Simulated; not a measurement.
## One elementary step

Start structure (C$_{6}$H$_{15}$BO, closed shell), relaxed at PBE0-D4/def2-TZVP:

B1  (-1.473, -0.862, 0.328)
C2  (-0.288, -1.767, -0.168)
C3  (-2.557, -0.386, -0.697)
C4  (-1.559, -0.426, 1.832)
O5  (0.169, 1.727, -0.331)
C6  (1.305, 1.320, -0.385)
C7  (1.973, 1.007, -1.695)
C8  (2.125, 1.098, 0.857)
H9  (-0.624, -2.806, -0.026)
H10  (0.629, -1.670, 0.419)
H11  (-0.061, -1.667, -1.233)
H12  (-2.148, 0.530, -1.147)
H13  (-2.717, -1.084, -1.524)
H14  (-3.521, -0.118, -0.257)
H15  (-2.577, -0.449, 2.230)
H16  (-0.895, -0.970, 2.508)
H17  (-1.255, 0.630, 1.855)
H18  (2.962, 1.468, -1.749)
H19  (1.353, 1.343, -2.524)
H20  (2.122, -0.075, -1.769)
H21  (2.908, 1.862, 0.910)
H22  (1.497, 1.167, 1.743)
H23  (2.630, 0.129, 0.824)
(Å)

The step: C₃H₉B ([CH3][B]([CH3])[CH3]) + C₃H₆O (CC(C)=O) → C₆H₁₅BO ([CH3][B]([CH3])[O][C]([CH3])([CH3])[CH3]); bonds formed: B1–O5, C2–C6; bonds broken: B1–C2. Program: an electronic-structure code. Basis: def2-TZVPP and def2-QZVPP. Cores are frozen in the correlated methods. Extrapolation: Hartree–Fock as exp(−7.88 √X), correlation as X^−2.97. Energies below are by CCSD(T) at an estimated basis limit (MP2 extrapolated from triple and quadruple zeta, plus CCSD(T) − MP2 in triple zeta).

Q: What are the electronic barrier and the energy of the step, from the start structure to the end structure? (To be estimated.)

A: Computed: Barrier 21.73 kcal/mol; step energy -36.85 kcal/mol (downhill); reverse barrier, their difference, 58.58 kcal/mol. Barrier and step energy count from the start structure, the reverse barrier from the end structure.

The saddle point: One imaginary mode of 384i cm⁻¹.
| pair | start (Å) | saddle (Å) | end (Å) |
| --- | --- | --- | --- |
| B1–O5 | 3.14 | 1.56 | 1.36 |
| C2–C6 | 3.48 | 2.15 | 1.52 |
| B1–C2 | 1.57 | 1.79 | 3.16 |

Zero-point energy (harmonic, PBE0-D4): ZPE is 123.93 kcal/mol at the start and 126.34 kcal/mol at the saddle, so the barrier goes from 21.73 to 24.14 kcal/mol.

The T1 diagnostic stays at or below 0.013.

Labels in which every atom is bracketed show which atoms are joined, not bond orders.

For scale, one of the runs: CCSD(T)/def2-TZVPP, 458 basis functions, launched by `dft run in.yaml --threads 4 --pin off --events-out ev --progress --plain --max-ram 66560MiB --backend cuda --devices 0, --max-vram 37GiB`. Time: 71 s of wall clock on 4 CPU threads of an AMD EPYC 7R13 and a share of one NVIDIA H100; the host was shared. Peak host memory: 0.94 GiB.
